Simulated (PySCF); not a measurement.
Job file and geometry (Å, from GFN2-xTB) of an NMR shielding run on SMILES n1(P2[C@H](CC)C2)cccc1, C₈H₁₂NP, GIAO PBE0/pcSseg-1 NMR shielding, non-relativistic, gas phase (PySCF); density fitting, a coarse starting grid and PySCF grid level 2 are the driver's defaults:

```
$ OMP_NUM_THREADS=1 python probes_run.py task.json out

{"job": {"kind": "nmr", "xc": "PBE0", "basis": "pcSseg-1"}, "charge": 0, "multiplicity": 1}
C      3.373772     0.029791     0.662954
C      2.416050     0.776822    -0.261778
C      1.046994     0.139889    -0.249027
C      0.807313    -1.082927    -1.087944
P     -0.088577     0.418861    -1.693908
N     -1.597167     0.173005    -0.878620
C     -2.159160     1.036053     0.024216
C     -3.423497     0.614710     0.308354
C     -3.661784    -0.540557    -0.470352
C     -2.532654    -0.775334    -1.196325
H      4.364895     0.474696     0.623907
H      3.451624    -1.014081     0.367643
H      3.018520     0.069895     1.690393
H      2.808710     0.768131    -1.281673
H      2.340631     1.819217     0.057707
H      0.563893     0.148550     0.724492
H      0.209390    -1.883882    -0.673018
H      1.627630    -1.422421    -1.707280
H     -1.600409     1.872462     0.399353
H     -4.107772     1.070219     0.997218
H     -4.561398    -1.124362    -0.482733
H     -2.307414    -1.549351    -1.905212
```

**Question.** Write the output of this run.

**Answer.** 
```
coarse grid: 18816 points
cycle   1  E = -707.3919721857  dE =  1.707e+00  |g| = 5.211e-01  |ddm| = 4.410e+00
cycle   2  E = -707.3298802408  dE =  6.209e-02  |g| = 7.175e-01  |ddm| = 1.146e+00
cycle   3  E = -707.4605055099  dE = -1.306e-01  |g| = 1.340e-01  |ddm| = 8.040e-01
cycle   4  E = -707.4646794348  dE = -4.174e-03  |g| = 4.667e-02  |ddm| = 1.744e-01
cycle   5  E = -707.4651330889  dE = -4.537e-04  |g| = 1.289e-02  |ddm| = 5.160e-02
cycle   6  E = -707.4651722906  dE = -3.920e-05  |g| = 3.957e-03  |ddm| = 2.052e-02
cycle   7  E = -707.4651754804  dE = -3.190e-06  |g| = 1.031e-03  |ddm| = 4.105e-03
final grid: 177048 points
cycle   8  E = -707.5245787067  dE = -4.996e-05  |g| = 1.009e-02  |ddm| = 3.935e-02
cycle   9  E = -707.5245620793  dE =  1.663e-05  |g| = 1.302e-02  |ddm| = 2.175e-02
cycle  10  E = -707.5246046361  dE = -4.256e-05  |g| = 1.162e-03  |ddm| = 1.372e-02
cycle  11  E = -707.5246049824  dE = -3.463e-07  |g| = 3.249e-04  |ddm| = 1.856e-03
cycle  12  E = -707.5246050070  dE = -2.458e-08  |g| = 8.472e-05  |ddm| = 3.486e-04
cycle  13  E = -707.5246050085  dE = -1.527e-09  |g| = 3.041e-05  |ddm| = 1.225e-04
cycle  14  E = -707.5246050087  dE = -1.969e-10  |g| = 1.076e-05  |ddm| = 3.547e-05
converged SCF energy = -707.5246050087

GIAO shielding tensors (ppm)
atom      isotropic    diamagn.    paramagn.     s11        s22        s33       span
  0 C      170.354     245.632     -75.279    158.051    165.081    187.929     29.878
  1 C      157.269     245.782     -88.513    147.816    151.507    172.484     24.668
  2 C      152.631     256.915    -104.285    105.723    153.344    198.825     93.102
  3 C      163.312     258.446     -95.134    134.938    155.592    199.406     64.467
  4 P      481.383     967.707    -486.324    237.400    240.591    966.158    728.758
  5 N       88.530     330.920    -242.390     15.574     66.451    183.566    167.992
  6 C       59.141     251.762    -192.621    -20.027     66.817    130.632    150.658
  7 C       70.484     258.358    -187.874    -10.172     59.559    162.064    172.236
  8 C       70.378     259.049    -188.670    -10.020     59.197    161.958    171.979
  9 C       59.875     249.606    -189.732    -18.465     66.675    131.413    149.878
 10 H       30.504      26.369       4.135     25.663     27.163     38.685     13.022
 11 H       30.647      29.532       1.115     25.398     30.492     36.051     10.654
 12 H       30.603      29.693       0.910     26.330     28.849     36.629     10.300
 13 H       31.342      31.538      -0.196     25.562     31.430     37.034     11.472
 14 H       29.358      30.793      -1.435     23.254     29.250     35.570     12.315
 15 H       29.857      36.739      -6.882     23.324     29.869     36.379     13.055
 16 H       29.902      34.449      -4.547     23.905     27.598     38.202     14.298
 17 H       31.049      33.389      -2.340     25.162     27.826     40.158     14.995
 18 H       25.022      32.761      -7.738     21.083     24.522     29.462      8.379
 19 H       25.369      31.976      -6.607     22.690     25.449     27.969      5.278
 20 H       25.378      31.196      -5.818     22.715     25.444     27.975      5.260
 21 H       25.088      30.615      -5.528     21.150     24.626     29.488      8.339
```

Size and cost of the density-fitted run: 237 basis functions, about 2.5 core-minutes.
